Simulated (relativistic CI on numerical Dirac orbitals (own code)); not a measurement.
**Inner-shell lines of Cf⁸²⁺**

Calculated at this level of theory: Dirac-Coulomb-Breit CI, orbitals from a KLI potential per configuration, a model potential for QED, unscaled Slater integrals (own radial code, finite nucleus).

Configuration list (outside the closed core 2s2 2p6): 1s²3s²3p⁴, 1s3s²3p⁵, 1s3s²3p⁴4p, 1s3s3p⁵4p, 1s3s3p⁶, 1s²3s3p⁵. Levels of other configurations are missing.

The table holds the strongest lines. The upper levels have an inner-shell vacancy. Auger decay, open to those above the ionisation limit, is not computed, and radiative decays to configurations outside the model are missing too. Absolute energies can be off by a few tenths of a per cent, so close lines can change order. LS names give the leading component, which can be well under half, for lower levels too. Brackets number the levels in order of energy.

```tsv
λ (Å)	Upper	Lower	A (s⁻¹)	gA (s⁻¹)
0.0955936	1s3s²3p⁵ ³P°2 [10]	1s²3s²3p⁴ ¹D2 [4]	5.36e+15	2.68e+16
0.0955842	1s3s²3p⁵ ³P°2 [10]	1s²3s²3p⁴ ³P1 [3]	5.48e+15	2.74e+16
0.0955804	1s3s²3p⁵ ¹P°1 [11]	1s²3s²3p⁴ ¹D2 [4]	9.29e+15	2.79e+16
0.0945571	1s3s²3p⁵ ¹P°1 [11]	1s²3s²3p⁴ ¹S0 [2]	7.58e+15	2.27e+16
0.0945481	1s3s²3p⁵ ³P°2 [10]	1s²3s²3p⁴ ³P2 [1]	1.15e+16	5.74e+16
0.0945351	1s3s²3p⁵ ¹P°1 [11]	1s²3s²3p⁴ ³P2 [1]	1.87e+16	5.62e+16
0.0945256	1s3s3p⁶ ³S1 [14]	1s²3s3p⁵ ³P°2 [5]	1.89e+16	5.66e+16
0.0945168	1s3s²3p⁵ ³P°1 [12]	1s²3s²3p⁴ ¹D2 [4]	1.90e+16	5.70e+16
0.0945136	1s3s3p⁶ ¹S0 [15]	1s²3s3p⁵ ¹P°1 [6]	2.17e+16	2.17e+16
0.0944849	1s3s²3p⁵ ³P°0 [13]	1s²3s²3p⁴ ³P1 [3]	2.28e+16	2.28e+16
0.0912507	1s3s²3p⁴4p ³D°3 [16]	1s²3s²3p⁴ ³P2 [1]	2.56e+15	1.79e+16
0.0912495	1s3s3p⁵4p ³D3 [40]	1s²3s3p⁵ ³P°2 [5]	2.59e+15	1.81e+16
0.0912169	1s3s²3p⁴4p ³D°3 [34]	1s²3s²3p⁴ ¹D2 [4]	2.58e+15	1.81e+16
0.090857	1s3s3p⁵4p ³P2 [63]	1s²3s3p⁵ ³P°2 [5]	3.43e+15	1.71e+16
0.0908488	1s3s²3p⁴4p ³P°2 [25]	1s²3s²3p⁴ ³P2 [1]	5.70e+15	2.85e+16
0.0908468	1s3s3p⁵4p ³P1 [65]	1s²3s3p⁵ ³P°2 [5]	5.64e+15	1.69e+16
0.0908454	1s3s²3p⁴4p ³D°3 [27]	1s²3s²3p⁴ ³P2 [1]	4.41e+15	3.09e+16
0.0908347	1s3s3p⁵4p ³D3 [66]	1s²3s3p⁵ ³P°2 [5]	2.45e+15	1.72e+16
0.0908148	1s3s²3p⁴4p ³P°2 [53]	1s²3s²3p⁴ ³P1 [3]	3.90e+15	1.95e+16
0.0907993	1s3s²3p⁴4p ³F°3 [58]	1s²3s²3p⁴ ¹D2 [4]	3.80e+15	2.66e+16
```

Timing: the calculation behind this took 0.89 s of wall time on one thread (processor not recorded).
